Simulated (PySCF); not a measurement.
# Nuclear repulsion and electron count by hand

System: H2ClSi, charge +1, singlet, geometry from GFN2-xTB (a state made from the parent by changing its charge). Level: CCSD(T)/cc-pVDZ (PySCF). Sums are taken with unrounded values, so a last digit can differ.

Coordinates (Å):

```
atom         x         y         z
----  --------  --------  --------
Si1   -0.94270   0.01013  -0.02708
Cl2    0.98099  -0.01054   0.02818
H3    -1.72599   1.23866  -0.06655
H4    -1.75315  -1.20129  -0.03339
```

Q: Work out the nuclear repulsion energy and the numbers of alpha and beta electrons.

A: In atomic units each pair adds Z_i Z_j / r_ij, with r in bohr (1 bohr = 0.529177 Å).
| pair | r (Å) | r (bohr) | Z_i Z_j | term (Eh) |
|---|---|---|---|---|
| Si1-Cl2 | 1.9246 | 3.6370 | 238 | 65.4394 |
| Si1-H3 | 1.4575 | 2.7543 | 14 | 5.0829 |
| Si1-H4 | 1.4575 | 2.7543 | 14 | 5.0829 |
| Cl2-H3 | 2.9828 | 5.6367 | 17 | 3.0159 |
| Cl2-H4 | 2.9828 | 5.6367 | 17 | 3.0159 |
| H3-H4 | 2.4403 | 4.6115 | 1 | 0.2168 |
The sum is 81.8539 Eh; PySCF gives 81.8539 Eh. The atomic numbers add up to 33, so at charge +1 there are 32 electrons; multiplicity 1 means 0 unpaired, so 16 alpha and 16 beta.
